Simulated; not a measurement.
All-electron atom: S12+ in [He] 2s2 (the NIST ground configuration).

All-electron calculation, non-relativistic Kohn-Sham, LDA (Slater exchange, Perdew-Wang correlation), spin-polarised, spherical densities, point nucleus. Program: a radial shooting solver on a logarithmic mesh with Libxc functionals.

Energy parts (eV):
| part | energy |
|---|---|
| total | -8013.856 |
| kinetic | 8006.244 |
| electron-nucleus | -16690.248 |
| Hartree | 977.739 |
| exchange-correlation | -307.591 |

Orbitals (lengths in bohr, moments of r in powers of bohr):
orbital  occ.  eigenvalue (eV)  <1/r>
1s          2        -2945.483  15.59
2s          2        -622.5717  3.575

The highest occupied level is 2s at -622.57 eV. Virial ratio -V/T = 2.00095. For comparison, the ionisation energy in NIST's Atomic Spectra Database is 652.0 eV (semi-empirical). In exact Kohn-Sham theory the highest level is minus the ionisation energy, but local and semilocal functionals leave it too shallow, through self-interaction and a potential that decays too fast; potentials with the right tail come closer. Summed over all electrons, <r^2> = 0.4277 bohr^2, which gives a Langevin (diamagnetic) susceptibility term of -0.339 x 10^-6 cm^3/mol. The density falls to 0.001 e/bohr^3 at r = 1.14 bohr. The electron density at the nucleus is 2732 e/bohr^3.

The run behind this took 0.03 s of wall time on one thread (processor not recorded).
